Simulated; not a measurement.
CH6BFOSi can be A, `BC[SiH](O)F`, or B, `FCOB[SiH3]`.

Computed with an electronic-structure code on PBE0-D4/def2-TZVP structures; ΔE is electronic, products minus reactants. CCSD(T)/CBS is the MP2 limit (def2-TZVPP, def2-QZVPP) plus CCSD(T) − MP2 in def2-TZVPP, frozen cores. Functionals use def2-TZVPP. B3LYP here is the variant with VWN-RPA as its local correlation; programs differ in this. One conformer a species, not always the lowest.

Q: Which isomer does CCSD(T)/CBS put lower? Give the gap. (Best estimate.)

A: the program gave: A, by 304.4 kJ/mol.

Q: Give E(B) − E(A) in kJ/mol with LDA (SPW92), r2SCAN-D4, HF/def2-TZVPP, CCSD(T)/def2-SVP, B3LYP-D4, B2PLYP, MP2/def2-TZVPP. (An estimate is asked.)

A: Computed: LDA (SPW92) 263.2, r2SCAN-D4 293.2, HF/def2-TZVPP 296.9, CCSD(T)/def2-SVP 226.0, B3LYP-D4 284.7, B2PLYP 295.7, MP2/def2-TZVPP 317.6. None reverses the order clearly.

Q: Does the order hold for the free energy at 298.15 K (harmonic terms from PBE0-D4)? (Best estimate.)

A: Computed: Yes: G(B) − G(A) = +301.0 kJ/mol, for one conformer each. Modes under 60 cm⁻¹, often nearly free rotors, make the harmonic entropy too high.

Largest T1 diagnostic: 0.014.

From BLYP to BHLYP (50 % exact exchange), in def2-TZVPP and without D4, E(B) − E(A) moves by +25.1 kJ/mol. Leaving LDA and LC-ωPBE aside and taking each functional with its dispersion term where it has one, the values, not all of them listed here, spread over 33.9 kJ/mol, from revPBE-D4 to r2SCAN0-D4.

Wall-clock times of runs on species here (11 atoms): revPBE-D4/def2-TZVPP single point (2 runs), 1.6 to 2 s each; B3LYP-D4/def2-TZVPP single point (2 runs), 2.9 to 4.1 s each; CCSD(T)/def2-SVP single point (2 runs), 4.7 to 7 s each; PBE0-D4/def2-TZVP vibrational analysis (2 runs), 2.2 to 2.7 min each. They ran on 4 threads of Arm Neoverse V1 or virtual AMD Turin. The hosts were shared, and the program was a development build.
